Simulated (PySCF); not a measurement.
Isomers of C5H7NO3Si, one GFN2-xTB conformer each. Single-point energies are computed at PBE0/pcSseg-1 (PySCF, gas phase, no added dispersion term), electronic only.

Problem. Rank them by PBE0/pcSseg-1 energy, lowest first (kJ/mol).
A. `[O:1]=[CH:2][O:3][Si@@H:4]([OH:5])[n:6]1[cH:7][cH:8][cH:9][cH:10]1` with O1–C2–O3–Si4 1°, C2–O3–Si4–O5 42°, O3–Si4–O5–H -46°, O3–Si4–N6–C7 21°
B. `[CH3:1][C:2](=[O:3])[c:4]1[n:5][o:6][cH:7][c:8]1[O:9][SiH3:10]` with C1–C2–C4–N5 0°, C7–C8–O9–Si10 0°
C. `[CH3:1][O:2][C:3](=[O:4])[C@@:5]([SiH3:6])([C:7]#[N:8])[CH:9]=[O:10]` with C1–O2–C3–O4 2°, O2–C3–C5–Si6 -93°, C3–C5–C9–O10 -167°
D. `[CH3:1]/[CH:2]=[C:3](/[C:4]#[N:5])[O:6][SiH2:7][O:8][CH:9]=[O:10]` with C2–C3–O6–Si7 174°, C3–O6–Si7–O8 56°, O6–Si7–O8–C9 173°, Si7–O8–C9–O10 -2°
E. `[CH2:1]=[CH:2][C@H:3]([O:4][SiH2:5][C:6]#[N:7])[C:8](=[O:9])[OH:10]` with C1–C2–C3–O4 5°, C2–C3–O4–Si5 -101°, C3–O4–Si5–C6 168°, C2–C3–C8–O9 111°, C3–C8–O10–H 178°
F. `[CH:1]#[C:2][C:3](=[O:4])[O:5][Si@@H:6]([CH3:7])[NH:8][CH:9]=[O:10]` with C2–C3–O5–Si6 -178°, C3–O5–Si6–C7 -127°, O5–Si6–N8–C9 -179°, Si6–N8–C9–O10 1°

Solution. A (0.0), D (209.5), F (223.3), E (267.6), C (390.8), B (422.7).

As drawn, the lowest has an O–H bond and a C(=O)–O unit, which the highest lacks; the highest has an N–O linkage, which the lowest lacks. GFN2-xTB itself gives, in the same order: 0.0, 197.0, 301.0, 360.5, 443.6, 298.0. Both levels put the same isomer lowest; measured from each level's own lowest isomer, the values differ by up to 124.7 kJ/mol (CC(=O)c1nocc1O[SiH3]: 298.0 against 422.7).

Problem. Which frontier levels, dipoles and rotational constants go with these structures?

Solution. 
```json
{"SMILES": "O=CO[Si@@H](O)n1cccc1", "HOMO (eV, PBE0/pcSseg-1)": "-6.36", "LUMO (eV)": "-0.56", "dipole (D)": "1.26", "A, B, C (MHz)": "3233, 696.1, 594.5"}
{"SMILES": "C/C=C(/C#N)O[SiH2]OC=O", "HOMO (eV, PBE0/pcSseg-1)": "-7.53", "LUMO (eV)": "-1.28", "dipole (D)": "4.01", "A, B, C (MHz)": "2219, 633.3, 522.3"}
{"SMILES": "C#CC(=O)O[Si@@H](C)NC=O", "HOMO (eV, PBE0/pcSseg-1)": "-7.80", "LUMO (eV)": "-1.74", "dipole (D)": "3.13", "A, B, C (MHz)": "2760, 607.8, 520.9"}
{"SMILES": "C=C[C@H](O[SiH2]C#N)C(=O)O", "HOMO (eV, PBE0/pcSseg-1)": "-8.21", "LUMO (eV)": "-1.01", "dipole (D)": "6.99", "A, B, C (MHz)": "2047, 748.2, 597.6"}
{"SMILES": "COC(=O)[C@@]([SiH3])(C#N)C=O", "HOMO (eV, PBE0/pcSseg-1)": "-8.10", "LUMO (eV)": "-1.59", "dipole (D)": "4.86", "A, B, C (MHz)": "1528, 888.4, 823.1"}
{"SMILES": "CC(=O)c1nocc1O[SiH3]", "HOMO (eV, PBE0/pcSseg-1)": "-7.40", "LUMO (eV)": "-1.74", "dipole (D)": "2.74", "A, B, C (MHz)": "1808, 839.4, 579.1"}
```

Run times: 6 timed runs behind this (PBE0/pcSseg-1 NMR shielding; inputs of 17 atoms) took 63 to 94 s of wall time each (median 76 s), on one thread of Arm Neoverse N1 or Arm Neoverse V1. The hosts were shared with other jobs, which can slow a run.
